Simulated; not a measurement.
Initial-state core-level shifts of neutral neptunium when its valence configuration changes from [Rn] 5f4 6d1 7s2. Method: scalar-relativistic Kohn-Sham, SCAN, spin-unpolarised, spherical densities, finite nucleus; meta-GGA in the generalised Kohn-Sham scheme; Fermi nuclear charge, rms radius 5.7436 fm; computed with a radial shooting solver on a logarithmic mesh with Libxc functionals. Shifts are changes of the shell-averaged eigenvalues in eV (positive: less bound); the change of the density at the nucleus, which sets a Mossbauer isomer shift, is in e/bohr^3, on a base of 7.464e+06.

| valence | 2s | 4s | 4f | 5s | density at nucleus |
|---|---|---|---|---|---|
| 5f4 6d1.5 7s1.5 | +0.439 | +0.428 | +0.430 | +0.412 | -100.4 |
| 5f3.5 6d1.5 7s2 | -2.252 | -2.387 | -2.395 | -2.345 | +72.4 |
| 5f4.5 6d0.5 7s2 | +2.101 | +2.223 | +2.232 | +2.196 | -67.3 |
| 5f4 6d2 7s1 | +0.776 | +0.754 | +0.758 | +0.725 | -186.7 |
| 5f4 6d2.5 7s0.5 | +1.073 | +1.041 | +1.047 | +1.000 | -271.8 |
| 5f4 6d1.5 7s0.5 7p1 | -1.097 | -1.112 | -1.107 | -1.150 | -270.6 |
| 5f5 6d1 7s1 | +4.446 | +4.653 | +4.674 | +4.593 | -282.2 |
| 5f4 6d1 7p2 | -2.898 | -2.901 | -2.895 | -2.945 | -365.9 |
| 5f3.5 6d0.5 7s2 7p1 | -5.039 | -5.147 | -5.157 | -5.080 | +106.4 |

Cost: 10 timed runs behind this needed 0.17 to 0.29 s of wall time each (median 0.18 s), on one thread (processor not recorded).
